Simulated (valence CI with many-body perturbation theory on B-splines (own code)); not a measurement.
**E1 transitions of Ac LXXXIV**

Method: configuration interaction combined with many-body perturbation theory (CI+MBPT): four valence electrons over a frozen Dirac-Fock core [He], radial functions for each j: 11 s, 11 p, 9 d, 7 f, 5 g, 2 h, 1 i, with the one-electron correlation potential Σ1, the two-electron term Σ2, the three-electron term Σ3, Breit, model QED; selected CI, second order for the rest (own B-spline code, finite nucleus).

No measured spectrum was set against this ion. As an estimate, large intervals hold to a few tenths of a per cent, small ones and those within an open d or f shell to about a per cent. Among the levels kept, up to 290 cm⁻¹ of a level comes from second order outside the variational space, and about a tenth of that is noise between levels of different J, which matters for small intervals.

Lines 151 to 200 of 249 in falling wavelength, among levels below 21419 eV, chosen from the strongest by gf and those to the six lowest levels. Wavelengths and rates use the calculated energies. Electric multipoles are in the length gauge, E1 and E2 with the static RPA response of the core. Weak lines are less certain than strong ones. Lines between different terms over intervals too small for the method are left out, as are lines whose strength nearly cancels. The highest levels of a list are the least certain.

Levels are named by their leading jj configuration (3d3/2^4 stands for four electrons in 3d with j = 3/2), which in mixed levels can hold well under half, so a name can repeat and another be missing. Letters in brackets count levels of one name in rising energy.

| λ vac (nm) | Upper | Lower | A (s⁻¹) | S (a.u.) with core polarisation | S without |
| --- | --- | --- | --- | --- | --- |
| 0.08624 | (2s^2 2p1/2 3d5/2) J=2 | (2s^2 2p1/2 2p3/2) J=2 | 3.15e+14 | 4.98e-04 | 4.98e-04 |
| 0.08620 | (2s^2 2p1/2 3d5/2) J=3 | (2s^2 2p1/2 2p3/2) J=2 | 3.29e+15 | 7.27e-03 | 7.28e-03 |
| 0.08619 | (2s 2p1/2^2 3d5/2) J=2 | (2s 2p1/2^2 2p3/2) J=2 | 2.84e+14 | 4.48e-04 | 4.48e-04 |
| 0.08614 | (2s 2p1/2 2p3/2 3p3/2) J=2 [b] | (2s^2 2p3/2^2) J=2 | 8.03e+13 | 1.27e-04 | 1.27e-04 |
| 0.08613 | (2s^2 2p1/2 3d5/2) J=2 | (2s^2 2p1/2 2p3/2) J=1 | 2.76e+15 | 4.36e-03 | 4.36e-03 |
| 0.08605 | (2s 2p1/2 2p3/2 3p3/2) J=3 [b] | (2s^2 2p3/2^2) J=2 | 3.86e+14 | 8.51e-04 | 8.51e-04 |
| 0.08601 | (2s^2 2p3/2 3d5/2) J=2 | (2s^2 2p3/2^2) J=2 | 2.28e+15 | 3.58e-03 | 3.58e-03 |
| 0.08592 | (2s 2p1/2^2 3p3/2) J=2 | (2s^2 2p1/2 2p3/2) J=2 | 2.73e+13 | 4.27e-05 | 4.27e-05 |
| 0.08590 | (2s^2 2p3/2 3d5/2) J=3 | (2s^2 2p3/2^2) J=2 | 4.92e+15 | 1.08e-02 | 1.08e-02 |
| 0.08582 | (2s 2p1/2^2 3p3/2) J=2 | (2s^2 2p1/2 2p3/2) J=1 | 2.54e+14 | 3.96e-04 | 3.96e-04 |
| 0.08580 | (2s^2 2p3/2 3d5/2) J=1 | (2s^2 2p3/2^2) J=2 | 3.02e+14 | 2.83e-04 | 2.83e-04 |
| 0.08560 | (2s 2p1/2 2p3/2 3p3/2) J=2 [c] | (2s^2 2p3/2^2) J=2 | 3.34e+12 | 5.17e-06 | 5.17e-06 |
| 0.08559 | (2s 2p1/2 2p3/2 3p3/2) J=3 [c] | (2s^2 2p3/2^2) J=2 | 1.52e+14 | 3.30e-04 | 3.30e-04 |
| 0.08546 | (2s 2p1/2 2p3/2 3p3/2) J=2 [d] | (2s^2 2p3/2^2) J=2 | 2.53e+13 | 3.89e-05 | 3.89e-05 |
| 0.08544 | (2s 2p1/2 2p3/2 3p3/2) J=1 [c] | (2s^2 2p3/2^2) J=2 | 2.84e+12 | 2.62e-06 | 2.63e-06 |
| 0.08540 | (2s 2p1/2 2p3/2 3p3/2) J=1 [d] | (2s^2 2p3/2^2) J=2 | 7.61e+12 | 7.02e-06 | 7.02e-06 |
| 0.07755 | (2s^2 2p3/2 3p1/2) J=2 | (2s 2p1/2^2 2p3/2) J=1 | 3.07e+12 | 3.53e-06 | 3.53e-06 |
| 0.07701 | (2s^2 2p3/2 3p1/2) J=1 | (2s 2p1/2^2 2p3/2) J=2 | 2.81e+12 | 1.90e-06 | 1.90e-06 |
| 0.07700 | (2s^2 2p3/2 3p1/2) J=2 | (2s 2p1/2^2 2p3/2) J=2 | 1.48e+12 | 1.66e-06 | 1.67e-06 |
| 0.07655 | (2s 2p1/2 2p3/2 3s) J=2 [b] | (2s 2p1/2^2 2p3/2) J=1 | 1.47e+13 | 1.62e-05 | 1.62e-05 |
| 0.07638 | (2s 2p1/2 2p3/2 3s) J=2 [a] | (2s 2p1/2^2 2p3/2) J=2 | 7.11e+13 | 7.82e-05 | 7.81e-05 |
| 0.07621 | (2s 2p1/2 2p3/2 3s) J=1 [a] | (2s 2p1/2^2 2p3/2) J=2 | 1.02e+14 | 6.69e-05 | 6.67e-05 |
| 0.07620 | (2s 2p1/2 2p3/2 3s) J=1 [b] | (2s 2p1/2^2 2p3/2) J=1 | 1.06e+14 | 6.94e-05 | 6.93e-05 |
| 0.07620 | (2s 2p1/2 2p3/2 3s) J=0 | (2s 2p1/2^2 2p3/2) J=1 | 1.23e+14 | 2.69e-05 | 2.68e-05 |
| 0.07619 | (2s 2p1/2 2p3/2 3s) J=3 | (2s 2p1/2^2 2p3/2) J=2 | 1.26e+14 | 1.93e-04 | 1.92e-04 |
| 0.07615 | (2s 2p1/2 2p3/2 3s) J=1 [c] | (2s 2p1/2^2 2p3/2) J=1 | 2.25e+13 | 1.47e-05 | 1.47e-05 |
| 0.07614 | (2s 2p1/2 2p3/2 3s) J=2 [c] | (2s 2p1/2^2 2p3/2) J=1 | 9.49e+13 | 1.03e-04 | 1.03e-04 |
| 0.07608 | (2s^2 2p1/2 3s) J=1 | (2s^2 2p1/2^2) J=0 | 1.13e+14 | 7.39e-05 | 7.37e-05 |
| 0.07602 | (2s 2p1/2 2p3/2 3s) J=2 [b] | (2s 2p1/2^2 2p3/2) J=2 | 5.19e+13 | 5.62e-05 | 5.61e-05 |
| 0.07581 | (2s^2 2p3/2 3s) J=2 | (2s^2 2p1/2 2p3/2) J=2 | 7.59e+13 | 8.16e-05 | 8.14e-05 |
| 0.07576 | (2s^2 2p3/2 3s) J=1 | (2s^2 2p1/2 2p3/2) J=2 | 1.22e+14 | 7.86e-05 | 7.84e-05 |
| 0.07573 | (2s^2 2p3/2 3s) J=2 | (2s^2 2p1/2 2p3/2) J=1 | 6.83e+13 | 7.32e-05 | 7.30e-05 |
| 0.07568 | (2s^2 2p3/2 3s) J=1 | (2s^2 2p1/2 2p3/2) J=1 | 2.85e+13 | 1.83e-05 | 1.82e-05 |
| 0.07399 | (2s 2p1/2 2p3/2 3p1/2) J=1 [a] | (2s^2 2p1/2 2p3/2) J=2 | 1.12e+14 | 6.74e-05 | 6.74e-05 |
| 0.07392 | (2s 2p1/2 2p3/2 3p1/2) J=1 [a] | (2s^2 2p1/2 2p3/2) J=1 | 3.18e+14 | 1.90e-04 | 1.90e-04 |
| 0.07387 | (2s 2p1/2 2p3/2 3p1/2) J=2 [a] | (2s^2 2p1/2 2p3/2) J=1 | 7.93e+14 | 7.89e-04 | 7.89e-04 |
| 0.07383 | (2p1/2^2 2p3/2 3p1/2) J=1 | (2s 2p1/2^2 2p3/2) J=1 | 3.08e+14 | 1.83e-04 | 1.83e-04 |
| 0.07383 | (2p1/2^2 2p3/2 3p1/2) J=2 | (2s 2p1/2^2 2p3/2) J=1 | 9.00e+14 | 8.93e-04 | 8.93e-04 |
| 0.07380 | (2s 2p1/2 2p3/2 3p1/2) J=3 | (2s^2 2p1/2 2p3/2) J=2 | 1.14e+15 | 1.59e-03 | 1.59e-03 |
| 0.07375 | (2s 2p1/2^2 3p1/2) J=1 | (2s^2 2p1/2^2) J=0 | 1.20e+15 | 7.10e-04 | 7.10e-04 |
| 0.07355 | (2s 2p1/2 2p3/2 3p1/2) J=2 [b] | (2s^2 2p1/2 2p3/2) J=2 | 6.78e+14 | 6.65e-04 | 6.65e-04 |
| 0.07347 | (2s 2p1/2 2p3/2 3p1/2) J=2 [b] | (2s^2 2p1/2 2p3/2) J=1 | 1.24e+14 | 1.21e-04 | 1.21e-04 |
| 0.07337 | (2s 2p1/2 2p3/2 3p1/2) J=1 [b] | (2s^2 2p1/2 2p3/2) J=2 | 3.32e+14 | 1.94e-04 | 1.94e-04 |
| 0.07336 | (2s 2p1/2 2p3/2 3p1/2) J=2 [c] | (2s^2 2p1/2 2p3/2) J=2 | 4.51e+14 | 4.40e-04 | 4.40e-04 |
| 0.07333 | (2p1/2^2 2p3/2 3p1/2) J=1 | (2s 2p1/2^2 2p3/2) J=2 | 1.52e+15 | 8.90e-04 | 8.90e-04 |
| 0.07333 | (2p1/2^2 2p3/2 3p1/2) J=2 | (2s 2p1/2^2 2p3/2) J=2 | 9.25e+14 | 9.00e-04 | 8.99e-04 |
| 0.07330 | (2s 2p1/2 2p3/2 3p1/2) J=0 | (2s^2 2p1/2 2p3/2) J=1 | 1.14e+15 | 2.21e-04 | 2.21e-04 |
| 0.07330 | (2s 2p1/2 2p3/2 3p1/2) J=1 [b] | (2s^2 2p1/2 2p3/2) J=1 | 7.06e+14 | 4.12e-04 | 4.12e-04 |
| 0.07329 | (2s 2p1/2 2p3/2 3p1/2) J=2 [c] | (2s^2 2p1/2 2p3/2) J=1 | 1.96e+14 | 1.91e-04 | 1.91e-04 |
| 0.07306 | (2s 2p1/2 2p3/2 3p1/2) J=1 [c] | (2s^2 2p1/2 2p3/2) J=2 | 6.42e+14 | 3.71e-04 | 3.71e-04 |

Timing: the run behind this needed 3.2 min (wall time) on one thread of Arm Neoverse V2. The host was shared with other jobs, which can slow a run.
